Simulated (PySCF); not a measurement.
Compound: ZrCp2Cl2, C10H10Cl2Zr (singlet state).
Structure used (PBE0-D3(BJ)/def2-SVP), in Å, numbered top down from 1:
```
atom  x, y, z in Å
Zr1    0.6810   -0.0345   -0.0011
C2    -1.3368    0.2296    1.4704
C3    -0.4124    1.2163    1.8785
C4     0.7017    0.5562    2.4630
C5     0.4722   -0.8304    2.3965
C6    -0.7783   -1.0409    1.7587
H7    -2.3079    0.4124    1.0140
H8    -0.5303    2.2941    1.7714
H9     1.5947    1.0416    2.8518
H10    1.1573   -1.6087    2.7253
H11   -1.2381   -2.0081    1.5571
C12   -1.2051   -0.6098   -1.5344
C13   -0.0575   -1.1840   -2.1211
C14    0.8047   -0.1335   -2.5214
C15    0.1736    1.0927   -2.2101
C16   -1.0589    0.8059   -1.5832
H17   -2.0600   -1.1542   -1.1355
H18    0.1519   -2.2479   -2.2135
H19    1.7914   -0.2507   -2.9665
H20    0.5899    2.0838   -2.3780
H21   -1.7817    1.5412   -1.2319
Cl22   2.3128    1.7415   -0.0075
Cl23   2.1932   -1.9228   -0.0041
```

Theory: PySCF 2.14.0, PBE0-D3(BJ)/def2-SVP geometry optimisation, gas phase, def2 core potentials past Kr.

Masses are those of the commonest isotopes; rigid-rotor values at the optimised geometry. The values belong to one conformer.

Task: Give the principal moments of inertia and the rotational constants in MHz.

Result: Ia = 729.72, Ib = 887.47, Ic = 920.38 u·Å²; 505379 MHz·u·Å²/I gives A = 692.6, B = 569.5, C = 549.1 MHz.

Task: Classify the top.

Result: An asymmetric top; Ray's κ = -0.716.

Task: What does the inertial defect say?

Result: Not planar: Δ = Ic − Ia − Ib = -696.80 u·Å². For a rigid frame Δ = −2 Σ m c², so Σ m c² = 348.40 u·Å² lies off the ab plane: 26.53 from hydrogen and 321.88 from heavier atoms. The atom farthest from that plane is 2.22 Å away.

Task: Give the other two planar moments, Paa and Pbb, and the rms extents of the mass along the axes.

Result: Paa = Σ m a² = (Ib + Ic − Ia)/2 = 539.07 and Pbb = Σ m b² = (Ia + Ic − Ib)/2 = 381.32 u·Å². With the mass M = 289.92 u, the rms extents √(P/M) along a, b and c are 1.36, 1.15, 1.10 Å.

Task: Which types of transition are allowed, and where do some lines up to J = 4 fall?

Result: The dipole components are |μa| = 0.04 D, |μb| = 4.55 D, |μc| = 0.22 D. The squared components, which scale the intensities, stand as 0.00 : 1.00 : 0.00 (a : b : c). Some lines, for components of 0.1 D or more:

```csv
type,branch,"J(Ka,Kc)",MHz,lower level (cm⁻¹)
b,Q,"2(2,1) ← 2(1,2)",430,0.115
b,Q,"4(2,3) ← 4(1,4)",505,0.374
c,R,"2(1,1) ← 1(0,1)",2401,0.037
b,R,"3(1,2) ← 2(2,1)",3015,0.130
c,R,"3(1,2) ← 2(0,2)",3551,0.112
c,R,"3(2,1) ← 2(1,1)",3736,0.117
b,R,"3(2,1) ← 2(1,2)",3798,0.115
b,R,"4(1,3) ← 3(2,2)",4169,0.242
c,R,"4(2,2) ← 3(1,2)",4846,0.230
b,R,"4(3,2) ← 3(2,1)",5135,0.242
b,R,"4(4,0) ← 3(3,1)",5408,0.264
```

No frequency check. No vibrational averaging or centrifugal distortion is included, and the geometry carries the error of its method. Quadrupole hyperfine structure (35Cl) is left out.

Time: 13 min wall, 27 min CPU; peak memory 1.8 GiB. Hardware: 2 threads of an Intel Xeon Platinum 8259CL at 2.50 GHz, no GPU, shared host. This is the geometry optimisation.
